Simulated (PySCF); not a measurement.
**(H2Ga-mu-TeMe)2: computed shieldings and shifts**

(H2Ga-mu-TeMe)2, C2H10Ga2Te2, point group C2.

Geometry (Å), atoms numbered from 1 in this order:
```xyz
16

Ga   -0.903   -1.406    1.476
H    -1.938   -2.567    1.660
H     0.031   -0.751    2.558
Te    0.721   -2.112   -0.568
C     2.171   -0.533   -0.260
Ga   -1.079   -0.560   -1.858
H    -0.240    0.550   -2.589
H    -2.162   -1.518   -2.459
Te   -2.196    0.647    0.287
C    -0.606    2.088    0.577
H     3.171   -0.971   -0.362
H     2.042   -0.119    0.748
H     2.017    0.243   -1.020
H    -1.069    3.057    0.797
H     0.016    1.765    1.421
H    -0.010    2.153   -0.342
```

GIAO calculations in PySCF 2.14 on the PBE0-D3(BJ)/def2-SVP structure: isolated species, scalar relativity only through the core potential, equivalent atoms averaged; basis pcSseg-1 (pcSseg-2 on Ga, def2-TZVP on Te).

(1) Give the isotropic shieldings (ppm) with B3LYP, PBE, PBE0.

(2) And the chemical shifts, against references computed in the same way?

(3) Which part of the shielding of Ga1/Ga6 depends on the functional?

## Answers

(1) 
| atoms | environment | B3LYP | PBE | PBE0 |
| --- | --- | --- | --- | --- |
| Ga1/Ga6 | Ga bonded to 2 Te, 2 H | 1466 | 1433 | 1508 |
| C5/C10 | carbon bonded to Te, 3 H | 171.9 | 171.0 | 178.0 |
| H2/H3/H7/H8 | hydrogen on a Ga bonded to 2 Te | 26.09 | 25.66 | 25.99 |
| H11/H12/H13/H14/H15/H16 | hydrogen on a carbon bonded to Te | 29.52 | 29.26 | 29.40 |
| HOMO–LUMO gap (eV) | – | 5.39 | 4.13 | 5.83 |

(2) 
```json
{"atoms": "Ga1/Ga6", "nucleus, reference": "$^{71}$Ga, [Ga(H2O)6]3+", "B3LYP": "333", "PBE": "314", "PBE0": "309"}
{"atoms": "C5/C10", "nucleus, reference": "$^{13}$C, TMS", "B3LYP": "7.4", "PBE": "9.0", "PBE0": "6.4"}
{"atoms": "H2/H3/H7/H8", "nucleus, reference": "$^{1}$H, TMS", "B3LYP": "5.29", "PBE": "5.54", "PBE0": "5.28"}
{"atoms": "H11/H12/H13/H14/H15/H16", "nucleus, reference": "$^{1}$H, TMS", "B3LYP": "1.86", "PBE": "1.93", "PBE0": "1.87"}
```

(3) Diamagnetic: B3LYP 2639, PBE 2640, PBE0 2640 ppm; paramagnetic: B3LYP -1173, PBE -1206, PBE0 -1132 ppm. The diamagnetic part, set mainly by inner electrons, hardly moves; the paramagnetic part goes with low-lying magnetically allowed excitations and carries the spread.

Te is described by an effective core potential, so it has no shielding of its own here; spin–orbit effects on the atoms bonded to it, which can be large, are absent, and the values of these neighbours are rough. Relativistic effects, spin–orbit coupling among them, are left out; they matter for Ga and for the light atoms bonded to it.

Run times: 3 timed runs behind this (inputs of 16 atoms) took 4.4 to 5.9 min of wall time each, on one thread of Intel Xeon at 2.5 GHz. The hosts were shared with other jobs, which can slow a run.
